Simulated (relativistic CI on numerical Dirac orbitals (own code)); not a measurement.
## Slater and spin-orbit integrals, Fr³⁴⁺

These numbers are calculated, not measured: Dirac-Coulomb-Breit CI, orbitals from a KLI potential per configuration, a model potential for QED, unscaled Slater integrals (own radial code, finite nucleus).

Slater integrals F^k, G^k are unscaled and averaged over j, outside the closed core [Ar] 3d10 4p6 4d10; ζ comes from projecting the Hamiltonian with its Breit term on Σ l·s of the shell.

- 4s²4f⁷: F^2(4f,4f) = 302040, F^4(4f,4f) = 196940, F^6(4f,4f) = 144030, ζ(4f) = 21272 cm⁻¹; <r>(4f) = 0.3474, <r^2>(4f) = 0.1382 (bohr units).
- 4s²4f⁶5s: F^2(4f,4f) = 304600, F^4(4f,4f) = 198710, F^6(4f,4f) = 145360, ζ(4f) = 21682, G^3(4f,5s) = 41092 cm⁻¹; <r>(4f) = 0.345, <r^2>(4f) = 0.1362, <r>(5s) = 0.6236, <r^2>(5s) = 0.4337 (bohr units).
- 4s²4f⁵5s²: F^2(4f,4f) = 307320, F^4(4f,4f) = 200600, F^6(4f,4f) = 146790, ζ(4f) = 22095 cm⁻¹; <r>(4f) = 0.3424, <r^2>(4f) = 0.1341 (bohr units).

Averages of the first 5 configurations, taken without configuration mixing, which lowers the lowest level and can move excited configurations by several eV; other configurations of the list can lie among them:

```json
{"Configuration": "4s²4f⁷", "Parity": "odd", "States": "3432", "Average energy above the lowest level (eV)": "42.6"}
{"Configuration": "4s²4f⁶5s", "Parity": "even", "States": "6006", "Average energy above the lowest level (eV)": "264.2"}
{"Configuration": "4s²4f⁵5s²", "Parity": "odd", "States": "2002", "Average energy above the lowest level (eV)": "499.0"}
{"Configuration": "4s4f⁸", "Parity": "even", "States": "6006", "Average energy above the lowest level (eV)": "949.3"}
{"Configuration": "4f⁹", "Parity": "odd", "States": "2002", "Average energy above the lowest level (eV)": "1859.1"}
```

The calculation behind this took 0.93 s on one thread (processor not recorded).
